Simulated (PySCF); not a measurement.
C₃H₃N₂ (SMILES [c]1ncc[nH]1), doublet, at a GFN2-xTB geometry.

Input for PySCF:
```python
from pyscf import gto, scf, dft

mol = gto.Mole()
mol.atom = '''
    C     0.503570   -1.039400    0.081409
    N    -0.772129   -0.959071    0.120136
    C    -1.061276    0.376008    0.002550
    C     0.102104    1.082099   -0.107553
    N     1.116120    0.146190   -0.054655
    H    -2.076283    0.717943    0.006684
    H     0.297865    2.129539   -0.215189
    H     2.104092    0.330448   -0.108298
'''
mol.basis = '6-311g**'
mol.charge = 0
mol.spin = 1
mol.verbose = 3
mol.build()

mf = dft.UKS(mol)
mf.xc = 'm062x'
mf.kernel()
mf.analyze()
```

### Question
What does this run give for the <S^2>, dipole moment, HOMO energy, nuclear repulsion energy?

### Answer

| Quantity | Result |
|---|---|
| <S^2> | 0.759 |
| dipole moment | 3.72 D |
| HOMO energy | -7.84 eV |
| nuclear repulsion energy | 155.8346 Eh |

These values belong to the state on which the SCF converged, which isn't shown to be the lowest.
